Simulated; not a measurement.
Relaxation path of GeH6 (start shape: pentagonal pyramidal). Calculation: PBE-D3(BJ)/def2-TZVP, restricted.

```xyz
7

Ge     0.0000     0.0000    -0.0692
H      0.0000     0.0000     1.5244
H      1.5782     0.0000    -0.2910
H      0.4877     1.5009    -0.2910
H     -1.2768     0.9276    -0.2910
H     -1.2768    -0.9276    -0.2910
H      0.4877    -1.5009    -0.2910
```
Charge 0, spin multiplicity 1.

Energy above the end point at the optimiser's evaluations (trial steps that it rejected included):

(evaluation, kcal/mol): (1, 177.33); (3, 107.89); (5, 74.31); (7, 72.69); (9, 46.16); (10, 21.39); (12, 3.68); (14, 3.61); (16, 0.37); (18, 0.07); (20, 0.05); (22, 0.61); (24, 0.03); (26, 0.03); (28, 0.01); (29, 0.01); (31, 0.00); (33, 0.00); (35, 0.00); (37, 0.00)

Distances along the way (Å):

| evaluation | H3–H4 | Ge1–H4 | Ge1–H5 | H4–H5 |
|---|---|---|---|---|
| 1 | 1.86 | 1.59 | 1.59 | 1.86 |
| 8 | 1.21 | 1.73 | 2.08 | 1.06 |
| 15 | 2.31 | 2.88 | 3.43 | 0.76 |
| 22 | 3.03 | 3.52 | 3.68 | 0.79 |
| 29 | 2.99 | 3.45 | 3.65 | 0.75 |
| 37 | 3.12 | 3.52 | 3.56 | 0.75 |

Outcome: it ends as a complex of GeH4 + H2 (closest contact H3···H4 3.1 Å), SMILES [GeH4].[H][H]; minimum of the loosely bound pieces (Cs). Distances between the pieces and their soft modes are only loosely converged.
